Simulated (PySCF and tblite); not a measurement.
The numbers below are computed, except where a source is named.
System: C5H8S2, numbered as in [CH3:1][C:2](=[S:3])/[CH:4]=[C:5](/[CH3:6])[SH:7].

For the rotation about the C2–C4 bond (torsion C1–C2–C4–C5 from 0° to 180°, rising): electronic barrier 6.56 kcal/mol, zero-point change -0.98 kcal/mol, thermal and entropy terms at 350 K a further 0.00 kcal/mol (symmetry numbers apart). The minimum is Cs, the saddle C1. The path came from a restrained scan, a climbing-image band and a saddle search at GFN2-xTB; energies are PBE0/pcSseg-1 + D3(BJ)//GFN2-xTB, thermal terms GFN2-xTB. Rate constants are transition-state-theory values, counting equivalent paths, without tunnelling. Programs: tblite and PySCF.

Q: How many equivalent paths lead out of the minimum?

A: 2: the symmetry number of the minimum is 1, that of the saddle displaced along its mode 1, and the displaced saddle is chiral while the minimum is not, which doubles the count.

Q: Work out the rate at 350 K.

A: ΔG‡ = 5.58 kcal/mol; k_B T/h = 7.3×10¹² s⁻¹; exp(−ΔG‡/RT) = 0.00033; times 2 gives k = 4.8×10⁹ s⁻¹. Wigner's tunnelling factor for the 64i cm⁻¹ mode would be 1.00.

Time and hardware: the run behind this (15 atoms in its input) took 82 s (wall time) on one thread of AMD EPYC 7B13, with a peak memory of 0.81 GiB. The host was shared, so the time is rough.
